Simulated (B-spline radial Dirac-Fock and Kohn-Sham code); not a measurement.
**Atomic SCF run for Ra**

ΔSCF core binding energies without Breit or QED terms, calculated with a radial atomic solver. Keys: rel is the Hamiltonian (dirac, or spin-free x2c and nr, where L3 and M5 stand for the whole 2p and 3d shells), method is hf or an exchange,correlation pair (spin-unpolarised, also for the hole states), nuc the nuclear model, radius_factor scales its radius, rmax is the box in bohr, h the logarithmic mesh step, order the B-spline order, points the quadrature points per cell, c_factor scales the speed of light, and damp, ndamp, maxit and tol steer the iteration. The run stops when the commutator error falls below 10·tol·max(1, Z/10), or the numerical noise floor, and the energy has settled to about 1e-8 Ha; the virial ratio is −V/T.

Input (task.json):

```json
{"items": [{"Z": 88, "q": 0, "cfg": [[1, 0, 2], [2, 0, 2], [2, 1, 6], [3, 0, 2], [3, 1, 6], [3, 2, 10], [4, 0, 2], [4, 1, 6], [4, 2, 10], [4, 3, 14], [5, 0, 2], [5, 1, 6], [5, 2, 10], [6, 0, 2], [6, 1, 6], [7, 0, 2]], "A": 226, "rrms": 5.7211, "do": "settings", "holes": ["K", "L3", "M5"],
  "settings": [{"rel": "dirac", "method": "pw91,pw91", "nuc": "fermi", "radius_factor": 2.0, "rmax": 45.0, "h": 0.3, "order": 6, "points": 10, "c_factor": 1.0, "maxit": 60, "damp": 0.5, "ndamp": 3, "tol": 1e-08}]}]}
```

Command: `python xray2_run.py task.json out`

Ground-state iterations:

```
iter   energy (Ha)        error
   1   -25018.38963153  3.53e+00
   2   -25019.35563892  1.86e-01
   3   -25019.64896022  5.61e-02
   4   -25019.66153145  2.50e-02
   5   -25019.66225450  3.51e-03
   6   -25019.66241586  1.49e-03
   7   -25019.66244490  1.36e-04
   8   -25019.66244509  2.96e-05
   9   -25019.66244510  6.67e-06
  10   -25019.66244510  1.67e-06
  11   -25019.66244510  8.78e-08
```

The ground state converged in 11 iterations, with total energy -25019.66245 Ha, virial ratio 1.83901 and highest orbital energy -3.31 eV. ΔSCF binding energies: K (1s) 104398.2 eV, L3 (2p3/2) 15451.3 eV, M5 (3d5/2) 3095.2 eV.
